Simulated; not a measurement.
ClGe, doublet, at a GFN2-xTB geometry.

The input:
Input:
```yaml
crystal:
  periodic: [false, false, false]
  atoms:
    - {symbol: Ge, position_ang: [-0.00000000, -0.00000000, -0.74753997]}
    - {symbol: Cl, position_ang: [0.00000000, 0.00000000, 1.40713406]}
basis:
  gaussian:
    orbitals: def2-TZVP
hamiltonian:
  xc: b3lyp
magnetization: {spin_polarized: true, initial_magnetization: 1}
```

Q: Estimate the number of basis functions that B3LYP/def2-TZVP run with an electronic-structure code returns for this input.

A: 85

Q: What <S^2> does B3LYP/def2-TZVP give?

A: 0.753

Q: What is the computed total energy (B3LYP/def2-TZVP)?

A: -2537.2812 Eh
